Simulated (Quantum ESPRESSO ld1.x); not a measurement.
Input (ld1.x (Quantum ESPRESSO 7.5)):

```
 &input
    zed=92.0,
    iswitch=1,
    rel=1,
    dft='PW91',
    config='[Rn] 5f3 6d1 7s2 7p0 6f0',
    verbosity='high',
    prefix='ld1',
    max_out_wfc=37,
    file_charge='ld1.rho',
 /
```

Output (excerpt):

```
     Program LD1 v.7.5 starts

     --------------------------- All-electron run ----------------------------

     scalar relativistic calculation

     atomic number is 92.00
     dft =PW91   lsd =0 sic =0 latt =0  beta=0.20 tr2=1.0E-14
     Exchange-correlation= PW91
                           (   1   4   2   2   0   0   0)
     mesh =2141 r(mesh) =  99.30654 a.u. xmin = -8.00 dx = 0.00800
     1 Ry =  13.60569312 eV, c = 137.03599908

     n l     nl                  e(Ry)          e(Ha)          e(eV)
     1 0     1S 1( 2.00)   -8534.601443787   -4267.300721893-116119.1681712
     2 0     2S 1( 2.00)   -1595.752024815    -797.876012408 -21711.3123500
     2 1     2P 1( 6.00)   -1324.789366100    -662.394683050 -18024.6775678
     3 0     3S 1( 2.00)    -402.895959271    -201.447979636  -5481.6787823
     3 1     3P 1( 6.00)    -327.722882873    -163.861441437  -4458.8969738
     4 0     4S 1( 2.00)    -102.670464506     -51.335232253  -1396.9028329
     4 1     4P 1( 6.00)     -78.129312553     -39.064656277  -1063.0034505
     3 2     3D 1(10.00)    -262.742673280    -131.371336640  -3574.7961830
     5 0     5S 1( 2.00)     -22.812902263     -11.406451132   -310.3853474
     5 1     5P 1( 6.00)     -15.233858751      -7.616929375   -207.2672072
     4 2     4D 1(10.00)     -53.506318669     -26.753159335   -727.9905520
     6 0     6S 1( 2.00)      -3.521741134      -1.760870567    -47.9157291
     5 2     5D 1(10.00)      -7.277346459      -3.638673229    -99.0133427
     4 3     4F 1(14.00)     -27.406648657     -13.703324329   -372.8864512
     6 1     6P 1( 6.00)      -1.710767709      -0.855383854    -23.2761804
     5 3     5F 1( 3.00)      -0.248271869      -0.124135935     -3.3779109
     6 2     6D 1( 1.00)      -0.173962781      -0.086981390     -2.3668842
     7 0     7S 1( 2.00)      -0.314372550      -0.157186275     -4.2772564
     7 1     7P 1( 0.00)      -0.087249232      -0.043624616     -1.1870863
     6 3     6F 1( 0.00)       0.001216818       0.000608409      0.0165556

     final scf error:  5.7E-15 reached in  31 iterations

     Etot =  -55962.651644 Ry,  -27981.325822 Ha, -761410.664617 eV

     Ekin =   65907.980127 Ry,   32953.990064 Ha,  896723.751965 eV
     Encl = -141746.688631 Ry,  -70873.344316 Ha,-1928561.946716 eV
     Eh   =   20824.235385 Ry,   10412.117693 Ha,  283328.156175 eV
     Exc  =    -948.178525 Ry,    -474.089263 Ha,  -12900.626041 eV
```

Run on one thread of a shared host, so times are rough (Intel(R) Xeon(R) Processor @ 2.60GHz): 0.91 s of CPU time, 3.3 s wall, 31 iterations on 2141 mesh points.
